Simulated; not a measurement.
Basis sets compared for the cluster GeC5. The state is a singlet with charge 0. Geometry PBE-D4/def2-SVP. The program on 4 threads of Arm Neoverse V2 on a shared host; times are rough, and most runs start from earlier orbitals.

```xyz
6

Ge    0.4809   -1.3447    1.4614
C    -0.5473   -1.1231   -0.2314
C    -0.9041   -0.3262   -1.2070
C     0.4987    1.4601   -0.0252
C     0.7569    0.5376    0.8672
C    -0.2851    0.7963   -0.8650
```

The restricted singlet is unstable towards broken spin symmetry in Hartree–Fock (as tested in another run); at PBE-D4/def2-SVP, PBE-D4/def2-TZVP, PBE0-D4/def2-SVP, PBE0-D4/def2-TZVP this wasn't settled. Another isomer (singlet) lies 0.63 eV lower at PBE0-D4/def2-TZVP; other spin states weren't run for this one.

Binding counts from free atoms (Ge triplet, C triplet) in the same basis, without a counterpoise term.

```tsv
level	functions	energy (Eh)	HOMO (eV)	LUMO (eV)	binding per atom (eV)	wall time
PBE-D4/def2-SVP	102	-2266.2829	-5.66	-4.96	5.38	0.85 s
PBE0-D4/def2-SVP	102	-2266.3160	-6.62	-4.07	5.07	1.1 s
```

(1) Estimate the rows for PBE-D4/def2-TZVP (with forces), PBE0-D4/def2-TZVP.

Results:

(1) 
```
                         level  functions  energy (Eh)  HOMO (eV)  LUMO (eV)  binding per atom (eV)  wall time
PBE-D4/def2-TZVP (with forces)        203   -2266.7500      -5.67      -5.04                   5.30      2.1 s
             PBE0-D4/def2-TZVP        203   -2266.7828      -6.58      -4.14                   4.99      3.7 s
```
